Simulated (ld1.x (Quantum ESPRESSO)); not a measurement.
## Pseudopotential generation for Tl (Z = 81): PAW, LDA (PZ), scalar-relativistic.

ld1.x (Quantum ESPRESSO) 7.5 was run on this input:

```
&input
   title='Tl', zed=81., rel=1, dft='PZ', iswitch=3,
   config='[Xe] 4f14 5d10 6s2 6p1',
   nld=3, rlderiv=2.60, eminld=-3.0, emaxld=5.0, deld=0.02
 /
 &inputp
   pseudotype=3, lpaw=.true., tm=.true., lloc=-1, rcloc=2.35,
   nlcc=.true., rcore=1.30,
   which_augfun='GAUSS', rmatch_augfun=1.45,
   file_pseudopw='Tl.UPF', file_wfcaegen='ae.wfc', file_wfcncgen='nc.wfc', file_beta='beta', file_chi='chi', file_wfcusgen='us.wfc'
 /
6
6S  1  0   2.00   0.00  2.00  2.40  0.0
6S  1  0   0.00  -0.40  2.00  2.40  0.0
6P  2  1   1.00   0.00  1.70  2.30  0.0
6P  2  1   0.00   0.20  1.70  2.30  0.0
5D  3  2  10.00   0.00  1.65  1.75  0.0
5D  3  2   0.00   0.05  1.65  1.75  0.0
 &test
   configts(1)='5d10 6s2 6p1'
 /
```

Command:

```bash
ld1.x < Tl.in > Tl.out
```

Resulting log (shortened: banner, matrices, multipoles, cross overlaps and the repeated all-electron block are left out):

```
Program LD1 v.7.5
     --------------------------- All-electron run ----------------------------

     Tl
     scalar relativistic calculation

     atomic number is 81.00
     dft =PZ   lsd =0 sic =0 latt =0  beta=0.20 tr2=1.0E-14
     Exchange-correlation= PZ
                           (   1   1   0   0   0   0   0)
     mesh =1281 r(mesh) = 100.03807 a.u. xmin = -7.00 dx = 0.01250
     1 Ry =  13.60569312 eV, c = 137.03599908

     n l     nl                  e(Ry)          e(Ha)          e(eV)
     1 0     1S 1( 2.00)     -6289.3485     -3144.6743    -85570.9463
     2 0     2S 1( 2.00)     -1119.8997      -559.9499    -15237.0120
     2 1     2P 1( 6.00)      -963.4373      -481.7187    -13108.2324
     3 0     3S 1( 2.00)      -267.2846      -133.6423     -3636.5922
     3 1     3P 1( 6.00)      -222.2673      -111.1336     -3024.1004
     4 0     4S 1( 2.00)       -59.6014       -29.8007      -810.9177
     4 1     4P 1( 6.00)       -44.8436       -22.4218      -610.1276
     3 2     3D 1(10.00)      -175.5924       -87.7962     -2389.0561
     5 0     5S 1( 2.00)        -9.6503        -4.8251      -131.2983
     5 1     5P 1( 6.00)        -5.6047        -2.8024       -76.2563
     4 2     4D 1(10.00)       -27.5548       -13.7774      -374.9028
     4 3     4F 1(14.00)        -8.4090        -4.2045      -114.4105
     5 2     5D 1(10.00)        -1.1480        -0.5740       -15.6188
     6 0     6S 1( 2.00)        -0.7227        -0.3614        -9.8332
     6 1     6P 1( 1.00)        -0.1897        -0.0948        -2.5808

     final scf error:  5.6E-15 reached in  29 iterations

     Etot =  -40469.956488 Ry,  -20234.978244 Ha, -550621.808682 eV

     Ekin =   45586.962068 Ry,   22793.481034 Ha,  620242.216306 eV
     Encl = -100962.062992 Ry,  -50481.031496 Ha,-1373658.846130 eV
     Eh   =   15639.915205 Ry,    7819.957602 Ha,  212791.886748 eV
     Exc  =    -734.770769 Ry,    -367.385385 Ha,   -9997.065605 eV

     normalization and overlap integrals

     s(1S/1S) =  1.000000  <r> =   0.0163  <r2> =    0.0004  r(max) =   0.0100
     s(2S/2S) =  1.000000  <r> =   0.0688  <r2> =    0.0056  r(max) =   0.0582
     s(2P/2P) =  1.000000  <r> =   0.0624  <r2> =    0.0048  r(max) =   0.0482
     s(3S/3S) =  1.000000  <r> =   0.1777  <r2> =    0.0361  r(max) =   0.1642
     s(3P/3P) =  1.000000  <r> =   0.1794  <r2> =    0.0373  r(max) =   0.1642
     s(4S/4S) =  1.000000  <r> =   0.3919  <r2> =    0.1733  r(max) =   0.3699
     s(4P/4P) =  1.000000  <r> =   0.4179  <r2> =    0.1984  r(max) =   0.3889
     s(3D/3D) =  1.000000  <r> =   0.1625  <r2> =    0.0309  r(max) =   0.1327
     s(5S/5S) =  1.000000  <r> =   0.8759  <r2> =    0.8603  r(max) =   0.8030
     s(5P/5P) =  1.000000  <r> =   1.0067  <r2> =    1.1452  r(max) =   0.8986
     s(4D/4D) =  1.000000  <r> =   0.4400  <r2> =    0.2236  r(max) =   0.3938
     s(4F/4F) =  1.000000  <r> =   0.4677  <r2> =    0.2629  r(max) =   0.3563
     s(5D/5D) =  1.000000  <r> =   1.3924  <r2> =    2.2846  r(max) =   1.1113
     s(6S/6S) =  1.000000  <r> =   2.4716  <r2> =    6.9778  r(max) =   2.0762
     s(6P/6P) =  1.000000  <r> =   3.7715  <r2> =   16.7920  r(max) =   2.9097

     ------------------------ End of All-electron run ------------------------

     --------------------- Generating PAW atomic setup --------------------

      Generating local potential from pseudized AE potential:
      Matching radius rcloc =   2.3500

      Local pseudo, rcloc= 2.353 Estimated cut-off energy=     4.53 Ry

      Computing core charge for nlcc:

       r > 1.31 : true rho core
       r < 1.31 : rho core = a sin(br)/r    a=   8.42  b=   2.05

      Integrated core pseudo-charge :   6.95
      Wfc-us  6S rcutus= 2.412  Estimated cut-off energy=     8.08 Ry
      Wfc-us  6S rcutus= 2.412  Estimated cut-off energy=     8.70 Ry
      Wfc-us  6P rcutus= 2.295  Estimated cut-off energy=    13.55 Ry
      Wfc-us  6P rcutus= 2.295  Estimated cut-off energy=    14.00 Ry
      Wfc-us  5D rcutus= 1.743  Estimated cut-off energy=    38.64 Ry
      Wfc-us  5D rcutus= 1.743  Estimated cut-off energy=    47.28 Ry

     Required augmentation: GAUSS   radius:    1.450000
     Message from routine us2paw:
     GAUSS augmentation functions are ususally harder than BESSEL; use BESSEL instead unless you have discontinuity in local potential

     Estimated PAW energy = -814.734861 Ryd

     ------------------- End of pseudopotential generation -------------------

     Computing logarithmic derivative in   2.58395
     Computing logarithmic derivative in   2.58395
     Computing the partial wave expansion
     R is outside the sphere for l=    0 j= 0.00
     R is outside the sphere for l=    0 j= 0.00
     R is outside the sphere for l=    1 j= 0.00
     R is outside the sphere for l=    1 j= 0.00
     R is outside the sphere for l=    2 j= 0.00
     R is outside the sphere for l=    2 j= 0.00

     ---------------------- Testing the pseudopotential ----------------------

     Tl
     scalar relativistic calculation

     atomic number is 81.00   valence charge is 13.00
     dft = SLA  PZ   NOGX NOGC   lsd =0 sic =0 latt =0  beta=0.20 tr2=1.0E-14
     mesh =1281 r(mesh) = 100.03807 xmin = -7.00 dx = 0.01250

     n l     nl             e AE (Ry)        e PS (Ry)    De AE-PS (Ry)
     3 2     5D   1(10.00)       -1.14796       -1.14796        0.00000
     1 0     6S   1( 2.00)       -0.72273       -0.72273        0.00000
     2 1     6P   1( 1.00)       -0.18968       -0.18968        0.00000

     eps = 7.2E-16  iter =  3

     Etot =  -40469.956488 Ry,  -20234.978244 Ha, -550621.808682 eV
     Etotps =  -814.734868 Ry,    -407.367434 Ha,  -11085.032593 eV

     Ekin =     226.003433 Ry,     113.001717 Ha,    3074.933359 eV
     Encl =    -397.672016 Ry,    -198.836008 Ha,   -5410.603416 eV
     Ehrt =      91.704480 Ry,      45.852240 Ha,    1247.703010 eV
     Ecxc =    -734.770765 Ry,    -367.385383 Ha,   -9997.065545 eV
     (Ecc =      -9.168903 Ry,      -4.584451 Ha,    -124.749280 eV)

     ---------------------- End of pseudopotential test ----------------------
```

Generation and configuration tests took about 2.9 s on one core of a shared server CPU.
